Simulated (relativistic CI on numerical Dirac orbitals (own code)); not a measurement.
# Ts LXV: computed level list

Computed by Dirac-Coulomb-Breit CI, KLI orbitals optimised for each configuration, model QED, unscaled Slater integrals (own radial code, finite nucleus).

Configurations in the expansion (outside the closed core [Ar] 3d10 4p6 4d10): 4s2 4f7, 4s2 4f6 5s, 4s2 4f5 5s2, 4s 4f8, 4f9, 4f7 5s2. Levels of other configurations are missing.

The lowest level is 4s2 4f7 4D°_7/2, with 20 % of that term; Hund's rules for 4s2 4f7 give 8S° with J = 7/2, of which the calculation keeps J, while another term leads.

```tsv
No.	Configuration	Term	J	E (eV)	%	Next component (%)	jj configuration (%)
1	4s2 4f7	4D°	7/2	0.000	20	18 2F°	4f7/2 (97)
2	4s2 4f7	6P°	7/2	43.179	25	20 4H°	4f5/2^5 4f7/2^2 (94)
3	4s2 4f7	4H°	9/2	51.169	23	20 4G°	4f5/2^5 4f7/2^2 (99)
4	4s2 4f7	4F°	5/2	51.692	22	20 4D°	4f5/2^5 4f7/2^2 (98)
5	4s2 4f7	2L°	17/2	52.692	28	27 4K°	4f5/2^5 4f7/2^2 (99)
6	4s2 4f7	2H°	11/2	56.769	23	18 2I°	4f5/2^5 4f7/2^2 (98)
7	4s2 4f7	2F°	7/2	57.384	20	18 4D°	4f5/2^5 4f7/2^2 (96)
8	4s2 4f7	2I°	13/2	57.561	25	19 4H°	4f5/2^5 4f7/2^2 (98)
9	4s2 4f7	2G°	9/2	60.033	20	17 2H°	4f5/2^5 4f7/2^2 (98)
10	4s2 4f7	4S°	3/2	60.733	19	18 2P°	4f5/2^5 4f7/2^2 (94)
11	4s2 4f7	4I°	15/2	61.630	22	21 2K°	4f5/2^5 4f7/2^2 (97)
12	4s2 4f7	4H°	11/2	65.256	19	18 2H°	4f5/2^5 4f7/2^2 (96)
13	4s2 4f7	4D°	5/2	66.590	20	17 2F°	4f5/2^5 4f7/2^2 (95)
14	4s2 4f7	2I°	13/2	67.674	21	19 4H°	4f5/2^5 4f7/2^2 (97)
15	4s2 4f7	2G°	7/2	69.695	22	19 4G°	4f5/2^5 4f7/2^2 (96)
16	4s2 4f7	4D°	3/2	72.626	28	23 2D°	4f5/2^5 4f7/2^2 (92)
17	4s2 4f7	2H°	9/2	75.439	25	23 2G°	4f5/2^5 4f7/2^2 (94)
18	4s2 4f7	4D°	1/2	75.783	58	26 2P°	4f5/2^5 4f7/2^2 (92)
19	4s2 4f7	2F°	5/2	86.607	37	26 4G°	4f5/2^5 4f7/2^2 (86)
20	4s2 4f7	8S°	7/2	91.419	31	15 2F°	4f5/2^4 4f7/2^3 (90)
21	4s2 4f7	6D°	9/2	98.357	25	23 6I°	4f5/2^4 4f7/2^3 (98)
22	4s2 4f7	6I°	17/2	99.554	31	23 4N°	4f5/2^4 4f7/2^3 (98)
23	4s2 4f7	6P°	5/2	101.340	32	18 4G°	4f5/2^4 4f7/2^3 (95)
24	4s2 4f7	6I°	11/2	101.598	33	19 4H°	4f5/2^4 4f7/2^3 (97)
25	4s2 4f7	6I°	15/2	102.721	30	27 4K°	4f5/2^4 4f7/2^3 (96)
26	4s2 4f7	6D°	7/2	103.601	23	15 6I°	4f5/2^4 4f7/2^3 (95)
27	4s2 4f7	6I°	13/2	103.695	33	15 4H°	4f5/2^4 4f7/2^3 (96)
28	4s2 4f7	2O°	23/2	103.842	46	30 4N°	4f5/2^4 4f7/2^3 (100)
29	4s2 4f7	2M°	19/2	104.527	31	29 4N°	4f5/2^4 4f7/2^3 (100)
30	4s2 4f7	6F°	3/2	105.803	17	17 4F°	4f5/2^4 4f7/2^3 (98)
31	4s2 4f7	4H°	13/2	107.315	30	22 4L°	4f5/2^4 4f7/2^3 (99)
32	4s2 4f7	4K°	11/2	107.850	22	22 4G°	4f5/2^4 4f7/2^3 (98)
33	4s2 4f7	2N°	21/2	107.988	31	24 4N°	4f5/2^4 4f7/2^3 (99)
34	4s2 4f7	4G°	9/2	108.271	24	20 4H°	4f5/2^4 4f7/2^3 (98)
35	4s2 4f7	6G°	7/2	108.301	27	15 4D°	4f5/2^4 4f7/2^3 (99)
36	4s2 4f7	6D°	1/2	108.574	39	23 4P°	4f5/2^4 4f7/2^3 (95)
37	4s2 4f7	4L°	15/2	109.843	25	18 2K°	4f5/2^4 4f7/2^3 (98)
38	4s2 4f7	6P°	3/2	109.980	32	20 2D°	4f5/2^4 4f7/2^3 (89)
39	4s2 4f7	4H°	11/2	110.142	33	23 4I°	4f5/2^4 4f7/2^3 (99)
40	4s2 4f7	2F°	5/2	110.500	20	20 4D°	4f5/2^4 4f7/2^3 (95)
41	4s2 4f7	2G°	9/2	111.931	18	15 6G°	4f5/2^4 4f7/2^3 (97)
42	4s2 4f7	4K°	15/2	112.364	26	22 2K°	4f5/2^4 4f7/2^3 (99)
43	4s2 4f7	4K°	11/2	112.379	21	21 6G°	4f5/2^4 4f7/2^3 (97)
44	4s2 4f7	4G°	7/2	112.675	34	18 2G°	4f5/2^4 4f7/2^3 (98)
45	4s2 4f7	2I°	13/2	112.961	18	14 4H°	4f5/2^4 4f7/2^3 (97)
46	4s2 4f7	4I°	15/2	113.113	27	23 2K°	4f5/2^4 4f7/2^3 (99)
47	4s2 4f7	2H°	9/2	113.547	35	25 4I°	4f5/2^4 4f7/2^3 (98)
48	4s2 4f7	2M°	19/2	113.578	34	23 4L°	4f5/2^4 4f7/2^3 (99)
49	4s2 4f7	2L°	17/2	113.835	37	28 2M°	4f5/2^4 4f7/2^3 (98)
50	4s2 4f7	4D°	5/2	113.979	20	16 4G°	4f5/2^4 4f7/2^3 (96)
51	4s2 4f7	4L°	17/2	114.831	36	29 4K°	4f5/2^4 4f7/2^3 (99)
52	4s2 4f7	2I°	13/2	114.832	46	20 4I°	4f5/2^4 4f7/2^3 (99)
53	4s2 4f7	4H°	9/2	116.444	28	15 4G°	4f5/2^4 4f7/2^3 (98)
54	4s2 4f7	2K°	13/2	116.621	21	20 2I°	4f5/2^4 4f7/2^3 (96)
55	4s2 4f7	4H°	11/2	116.726	26	18 4I°	4f5/2^4 4f7/2^3 (97)
56	4s2 4f7	4D°	3/2	117.018	33	25 4F°	4f5/2^4 4f7/2^3 (92)
57	4s2 4f7	4F°	7/2	117.539	24	18 2F°	4f5/2^4 4f7/2^3 (96)
58	4s2 4f7	2F°	5/2	117.828	41	40 4G°	4f5/2^4 4f7/2^3 (95)
59	4s2 4f7	4D°	1/2	118.747	44	37 2P°	4f5/2^4 4f7/2^3 (95)
60	4s2 4f7	4F°	3/2	119.333	29	19 4D°	4f5/2^4 4f7/2^3 (92)
61	4s2 4f7	4H°	7/2	119.410	30	17 4F°	4f5/2^4 4f7/2^3 (96)
62	4s2 4f7	2I°	13/2	120.211	19	18 4I°	4f5/2^4 4f7/2^3 (97)
63	4s2 4f7	2I°	11/2	120.420	24	22 2H°	4f5/2^4 4f7/2^3 (97)
64	4s2 4f7	4K°	15/2	120.699	29	28 2K°	4f5/2^4 4f7/2^3 (98)
65	4s2 4f7	4D°	5/2	121.029	40	18 4P°	4f5/2^4 4f7/2^3 (97)
66	4s2 4f7	2G°	7/2	121.520	33	23 4G°	4f5/2^4 4f7/2^3 (96)
67	4s2 4f7	2L°	17/2	122.048	32	30 2M°	4f5/2^4 4f7/2^3 (97)
68	4s2 4f7	2G°	9/2	122.553	27	27 4G°	4f5/2^4 4f7/2^3 (97)
69	4s2 4f7	2M°	19/2	123.284	46	31 4L°	4f5/2^4 4f7/2^3 (97)
70	4s2 4f7	4G°	11/2	124.702	29	21 2H°	4f5/2^4 4f7/2^3 (97)
```

Energies count from the lowest computed level; ° marks odd parity. Filled j subshells are mostly left out of the jj labels.

The mean weight of the leading LS term, summed over parents, in these 70 levels is 29 %, and that of the leading jj configuration (from the same eigenvectors) 96 %, so jj coupling describes them better and the LS labels are nominal.

At this charge energies of transitions that change n are usually good to better than 1 %, and those within a shell (Δn = 0) to a few per cent.

LS names give the leading component of a level, which can be under half, so a name can repeat, a term be missing and a line seem to break the LS rules.

The calculation behind this took 0.95 s of wall time on one thread (processor not recorded).
